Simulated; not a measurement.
# Reading a saddle point

A first-order saddle point of CH₁₀AlO₃Si, doublet, PBE0-D4/def2-TZVP, with one imaginary mode of 790i cm⁻¹:

```json
{"atom": "Al1", "x (Å)": "0.1546", "y (Å)": "1.2778", "z (Å)": "0.2609"}
{"atom": "O2", "x (Å)": "0.6755", "y (Å)": "-0.4139", "z (Å)": "-0.3522"}
{"atom": "Si3", "x (Å)": "0.4769", "y (Å)": "-1.1096", "z (Å)": "-1.8397"}
{"atom": "C4", "x (Å)": "-1.6340", "y (Å)": "1.6220", "z (Å)": "-0.4955"}
{"atom": "H5", "x (Å)": "0.6601", "y (Å)": "-0.4816", "z (Å)": "2.1055"}
{"atom": "O6", "x (Å)": "0.1027", "y (Å)": "0.7160", "z (Å)": "2.0078"}
{"atom": "H7", "x (Å)": "0.9579", "y (Å)": "-1.0939", "z (Å)": "0.6461"}
{"atom": "O8", "x (Å)": "1.0663", "y (Å)": "-1.4526", "z (Å)": "1.7526"}
{"atom": "H9", "x (Å)": "-0.8787", "y (Å)": "-1.6999", "z (Å)": "-1.9734"}
{"atom": "H10", "x (Å)": "1.4927", "y (Å)": "-2.1840", "z (Å)": "-1.9872"}
{"atom": "H11", "x (Å)": "0.6756", "y (Å)": "-0.0780", "z (Å)": "-2.8875"}
{"atom": "H12", "x (Å)": "-1.6028", "y (Å)": "1.7258", "z (Å)": "-1.5852"}
{"atom": "H13", "x (Å)": "-2.0676", "y (Å)": "2.5449", "z (Å)": "-0.0996"}
{"atom": "H14", "x (Å)": "-2.3180", "y (Å)": "0.7998", "z (Å)": "-0.2532"}
{"atom": "H15", "x (Å)": "0.2446", "y (Å)": "1.3537", "z (Å)": "2.7076"}
{"atom": "H16", "x (Å)": "1.9944", "y (Å)": "-1.5262", "z (Å)": "1.9928"}
```

Program: an electronic-structure code. Basis: def2-TZVPP and def2-QZVPP. Cores are frozen in the correlated methods; orbitals are unrestricted. Extrapolation: Hartree–Fock as exp(−7.88 √X), correlation as X^−2.97.

(1) Which contacts change along the imaginary mode, and what lies on either side? (Judge from chemistry; the calculation decides.)

(2) Which side is lower, and how far does the saddle lie above each? (An estimate is asked for; the value comes from the calculation.)

No T1 diagnostic of these runs exceeds 0.013. ⟨S²⟩ of the unrestricted Hartree–Fock references: 0.75 (a pure state has 0.75).

Results:

(1) By the calculation: The step is CH₆AlOSi ([CH3][Al][O][SiH3]) + H₂O + H₂O → CH₄AlO ([CH3][Al][OH]) + SiH₄O ([OH][SiH3]) + H₂O (still joined by a long Al–O bond), with the molecules in contact on both sides. Shortening one way: Al1–O6, O2–H7, H5–O8; lengthening the same way: Al1–O2, H5–O6, H7–O8.
| pair | one side (Å) | saddle (Å) | other side (Å) |
| --- | --- | --- | --- |
| Al1–O6 | 1.96 | 1.84 | 1.78 |
| O2–H7 | 1.74 | 1.24 | 1.03 |
| H5–O8 | 1.57 | 1.11 | 1.00 |
| Al1–O2 | 1.78 | 1.87 | 1.95 |
| H5–O6 | 1.01 | 1.32 | 1.63 |
| H7–O8 | 0.99 | 1.17 | 1.50 |

(2) The calculation gives: The side with Al1–O2, H5–O6, H7–O8 short is lower by 0.183 eV; the saddle lies 0.387 eV above it and 0.204 eV above the other (CCSD(T) at an estimated basis limit (MP2 extrapolated from triple and quadruple zeta, plus CCSD(T) − MP2 in triple zeta); electronic energies).

Labels in which every atom is bracketed show which atoms are joined, not bond orders.

For scale, one of the runs: CCSD(T)/def2-TZVPP, 348 basis functions, launched by `dft run in.yaml --threads 4 --pin off --events-out ev --progress --plain --max-ram 66560MiB --backend cuda --devices 0, --max-vram 37GiB`. Hardware: 4 CPU threads of an AMD EPYC 7R13 and a share of one NVIDIA H100, shared host. Wall time 30 s; peak host memory 0.88 GiB.
